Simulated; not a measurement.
Species: MoH₆ (charge -1, doublet). SMILES: [MoH6-]

Atoms: Mo1, H2, H3, H4, H5, H6, H7. Bonds: Mo1-H2, Mo1-H3, Mo1-H4, Mo1-H5, Mo1-H6, Mo1-H7.

Optimised bond lengths (Å) and angles (degrees) at several levels: HF/def2-TZVP with the program; SVWN5/def2-TZVP with the program; PBE/def2-TZVP with the program; r2SCAN/def2-TZVP with the program; B3LYP-D3(BJ)/def2-TZVP with the program.

| coordinate | HF/def2-TZVP | SVWN5/def2-TZVP | PBE/def2-TZVP | r2SCAN/def2-TZVP | B3LYP-D3(BJ)/def2-TZVP |
|---|---|---|---|---|---|
| Mo1-H2 | 1.732 | 1.746 | ? | 1.732 | 1.742 |
| Mo1-H3 | 1.704 | 1.687 | ? | 1.696 | 1.702 |
| Mo1-H5 | 1.722 | 1.698 | ? | 1.702 | 1.708 |
| Mo1-H6 | 1.852 | 1.763 | ? | 1.786 | 1.789 |
| H2-Mo1-H3 | 78.5 | 75.9 | ? | 74.2 | 77.7 |
| H2-Mo1-H5 | 122.2 | 122.6 | ? | 122.6 | 122.5 |

**Question.** Some entries are withheld; supply them.

**Answer.** 
- Mo1-H2, PBE/def2-TZVP: 1.749
- Mo1-H3, PBE/def2-TZVP: 1.702
- Mo1-H5, PBE/def2-TZVP: 1.709
- Mo1-H6, PBE/def2-TZVP: 1.785
- H2-Mo1-H3, PBE/def2-TZVP: 75.9
- H2-Mo1-H5, PBE/def2-TZVP: 122.6
